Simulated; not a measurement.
U, configuration [Rn] 5f3 6d1 7s2. Method: Dirac Kohn-Sham, PBE, spin-unpolarised, spherical densities, finite nucleus; open shells fill j = l - 1/2 first; Fermi nuclear charge, rms radius 5.8571 fm; computed with a radial shooting solver on a logarithmic mesh with Libxc functionals.

Unscreened Slater integrals over Kohn-Sham orbitals (eV). Large and small components are both included. Empty in this configuration: 5f7/2.

F0(6d3/2,6d3/2): 7.7774
F2(6d3/2,6d3/2): 3.9313
F0(6d3/2,5f5/2): 9.7791
F2(6d3/2,5f5/2): 3.2436
G1(6d3/2,5f5/2): 2.2909
G3(6d3/2,5f5/2): 1.5846
F0(6d3/2,7s1/2): 6.6161
G2(6d3/2,7s1/2): 2.5643
F0(6d3/2,6p3/2): 9.4207
F2(6d3/2,6p3/2): 4.2542
G1(6d3/2,6p3/2): 4.6647
G3(6d3/2,6p3/2): 2.8817
F0(6d3/2,5f7/2): 9.7144
F2(6d3/2,5f7/2): 3.3081
G3(6d3/2,5f7/2): 1.6780
G5(6d3/2,5f7/2): 1.2203
F0(5f5/2,5f5/2): 16.893
F2(5f5/2,5f5/2): 8.1614
F4(5f5/2,5f5/2): 5.2462
F0(5f5/2,7s1/2): 7.5600
G3(5f5/2,7s1/2): 0.54678
F0(5f5/2,6p3/2): 14.192
F2(5f5/2,6p3/2): 6.4178
G2(5f5/2,6p3/2): 4.5560
G4(5f5/2,6p3/2): 3.2949
F0(5f5/2,5f7/2): 16.595
F2(5f5/2,5f7/2): 7.9907
F4(5f5/2,5f7/2): 5.1293
G2(5f5/2,5f7/2): 7.9823
G4(5f5/2,5f7/2): 5.1252
G6(5f5/2,5f7/2): 3.7313
F0(7s1/2,7s1/2): 6.0028
F0(7s1/2,6p3/2): 7.3871
G1(7s1/2,6p3/2): 0.80918
F0(7s1/2,5f7/2): 7.5297
G3(7s1/2,5f7/2): 0.59625
F0(6p3/2,6p3/2): 12.923
F2(6p3/2,6p3/2): 7.0438
F0(6p3/2,5f7/2): 14.019
F2(6p3/2,5f7/2): 6.4103
G2(6p3/2,5f7/2): 4.6615
G4(6p3/2,5f7/2): 3.3519
F0(5f7/2,5f7/2): 16.308
F2(5f7/2,5f7/2): 7.8333
F4(5f7/2,5f7/2): 5.0227
F6(5f7/2,5f7/2): 3.6545

The calculation behind this took 0.3 s of wall time on one thread (processor not recorded).
